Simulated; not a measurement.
Reactions of C2H7ClSi2, SMILES `[SiH3]C=C[SiH2]Cl`.

Program: an electronic-structure code. Geometries: PBE0-D4/def2-TZVP. ΔE: electronic, gas phase. CBS: MP2 limit from def2 TZ/QZ plus the TZ coupled-cluster correction, frozen cores. This one scheme is used for every species. Double bonds are as drawn, so ΔE can hold a change between cis and trans. Functionals use def2-TZVPP. def2 core potentials past Kr. For Br, Ga, In, Sn outer-core shells are correlated without core-valence functions, which leaves a few kJ/mol of doubt a bond. Scalar relativity is left out up to krypton. One conformer a species, not always the lowest.

```
                                                                                           reaction  CCSD(T)/CBS(def2) (kcal/mol)
                             `[SiH3]/C=C\[SiH2]Cl` + `[GaH3]` → `[SiH3]/C=[CH]\[GaH2]` + `[SiH3]Cl`                          -1.7
                                  `[SiH3]/C=C\[SiH2]Cl` + `O[Si]F` → `F[Si]O[SiH3]` + `C=C[SiH2]Cl`                         -26.0
                                        `[SiH3]/C=C\[SiH2]Cl` + `FCS` → `FCS[SiH2]Cl` + `C=C[SiH3]`                             ?
                                `[SiH3]/C=C\[SiH2]Cl` + `CC(N)=O` → `CC(=O)N[SiH2]Cl` + `C=C[SiH3]`                         -16.9
`[SiH3]/C=C\[SiH2]Cl` + `[SiH3][SiH]1[CH2][AlH]1` → `[SiH3][SiH2][SiH]1[CH2][AlH]1` + `C=C[SiH2]Cl`                          -5.0
                           `[SiH3]/C=C\[SiH2]Cl` + `[OH][SnH3]` → `Cl[SiH2][O][SnH3]` + `C=C[SiH3]`                         -32.9
                                      `[SiH3]/C=C\[SiH2]Cl` + `BOCF` → `FCOB[SiH3]` + `C=C[SiH2]Cl`                           3.4
                                          `[SiH3]/C=C\[SiH2]Cl` + BH₃ → `B/C=C/[SiH3]` + `[SiH3]Cl`                             ?
           `[SiH3]/C=C\[SiH2]Cl` + `[OH][In]([SH])[Br]` → `[SiH3][O][In]([SH])[Br]` + `C=C[SiH2]Cl`                             ?
                          `[SiH3]/C=C\[SiH2]Cl` + `CN[SiH2]F` → `CN([SiH2]F)[SiH2]Cl` + `C=C[SiH3]`                         -17.2
```

**Question.** Fill in the missing values. (Best estimate.)

**Answer.** The program gave: `[SiH3]/C=C\[SiH2]Cl` + `FCS` → `FCS[SiH2]Cl` + `C=C[SiH3]`: -15.3 kcal/mol; `[SiH3]/C=C\[SiH2]Cl` + BH₃ → `B/C=C/[SiH3]` + `[SiH3]Cl`: -7.2 kcal/mol; `[SiH3]/C=C\[SiH2]Cl` + `[OH][In]([SH])[Br]` → `[SiH3][O][In]([SH])[Br]` + `C=C[SiH2]Cl`: -27.2 kcal/mol.

Largest T1 diagnostic: 0.015, for `O[Si]F`.

Wall-clock times of runs on species here (4 to 14 atoms): PBE0-D4/def2-TZVPP single point (24 runs), 0.45 to 8.5 s each on 2 to 4 threads, plus one NVIDIA H100 GPU for 2 of the runs; CCSD(T)/def2-TZVPP single point (24 runs), 0.85 s to 10 min each on 2 to 4 threads, plus one NVIDIA H100 GPU for 5 of the runs; PBE0-D4/def2-TZVP relaxation (24 runs), 2 s to 2.9 min each on 2 to 4 threads, plus one NVIDIA H100 GPU for 4 of the runs; PBE0-D4/def2-TZVP vibrational analysis (16 runs), 3.5 s to 3.8 min each on 2 to 4 threads. They ran on various AMD EPYC and Arm Neoverse processors (where recorded). Some hosts and some GPUs were shared, so the times are rough. The program was a development build.
